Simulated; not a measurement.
Input:

Input:
```yaml
crystal:
  periodic: [false, false, false]
  atoms:
    - {symbol: F, position_ang: [-1.12166388, -0.97894471, 0.01107268]}
    - {symbol: C, position_ang: [-0.37832909, 0.02860251, 0.00230053]}
    - {symbol: F, position_ang: [-0.96179234, 1.13645859, 0.00159634]}
    - {symbol: Cl, position_ang: [1.23653415, -0.09348471, -0.00751908]}
basis:
  gaussian:
    orbitals: def2-TZVPD
hamiltonian:
  xc: {name: BLYP}
total_charge: 1
output: {forces: true}
```

What final total energy does it print?

-697.71434 Eh (BLYP/def2-TZVPD). The basis has 163 functions.
